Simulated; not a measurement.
Species: U LX. Configuration: [Ar] 3d10 4s2 4p3 (the NIST ground configuration).

All-electron calculation, Dirac Kohn-Sham, BLYP, spin-unpolarised, spherical densities, finite nucleus; open shells fill j = l - 1/2 first; Fermi nuclear charge, rms radius 5.8571 fm. Program: a radial shooting solver on a logarithmic mesh with Libxc functionals.

Energy parts (eV):
total: -685988.73
kinetic: 855120.14
electron-nucleus: -1647974.83
Hartree: 116158.75
exchange-correlation: -9292.79

Orbitals (lengths in bohr, moments of r in powers of bohr):
| orbital | occ. | eigenvalue (eV) | <r^2> | <r> | <r^4> | <1/r> |
|---|---|---|---|---|---|---|
| 1s1/2 | 2 | -119152.5 | 0.0002621 | 0.01366 | 1.963e-07 | 122.4 |
| 2s1/2 | 2 | -25059.77 | 0.003847 | 0.05646 | 0.00002642 | 31.02 |
| 2p1/2 | 2 | -24325.30 | 0.002646 | 0.04569 | 0.00001506 | 30.99 |
| 2p3/2 | 4 | -20484.98 | 0.003801 | 0.05586 | 0.00002834 | 22.83 |
| 3s1/2 | 2 | -8745.787 | 0.02415 | 0.1449 | 0.0008772 | 11.49 |
| 3p1/2 | 2 | -8418.157 | 0.02159 | 0.1358 | 0.0007362 | 11.40 |
| 3p3/2 | 4 | -7498.128 | 0.02715 | 0.1530 | 0.001137 | 9.251 |
| 3d3/2 | 4 | -6989.328 | 0.02019 | 0.1315 | 0.0007010 | 9.129 |
| 3d5/2 | 6 | -6799.527 | 0.02165 | 0.1366 | 0.0007931 | 8.694 |
| 4s1/2 | 2 | -4257.404 | 0.09354 | 0.2879 | 0.01216 | 5.548 |
| 4p1/2 | 2 | -4112.160 | 0.09071 | 0.2824 | 0.01164 | 5.475 |
| 4p3/2 | 1 | -3794.979 | 0.1068 | 0.3067 | 0.01598 | 4.721 |
| 4d3/2 | 0 | -3576.136 | 0.09791 | 0.2922 | 0.01395 | 4.607 |
| 4d5/2 | 0 | -3509.859 | 0.1022 | 0.2987 | 0.01514 | 4.453 |
| 5s1/2 | 0 | -2519.660 | 0.2656 | 0.4868 | 0.09445 | 3.213 |

The highest occupied level is 4p3/2 at -3795.0 eV. The electron density at the nucleus is 6.148e+06 e/bohr^3. Summed over all electrons, <r^2> = 0.9147 bohr^2, which gives a Langevin (diamagnetic) susceptibility term of -0.724 x 10^-6 cm^3/mol. For comparison, the ionisation energy in NIST's Atomic Spectra Database is 3827 eV (theoretical). In exact Kohn-Sham theory the highest level is minus the ionisation energy; the functional's error, spin-orbit coupling or QED terms that a run lacks, the filling of open shells and the uncertainty of a tabulated value can all part the two. The density falls to 0.001 e/bohr^3 at r = 0.76 bohr.

Beside tabulated values, note that spin-unpolarised runs miss the spin-polarisation part of the exchange energy of open shells.

Timing: the run behind this took 0.08 s (wall time) on one thread (processor not recorded).
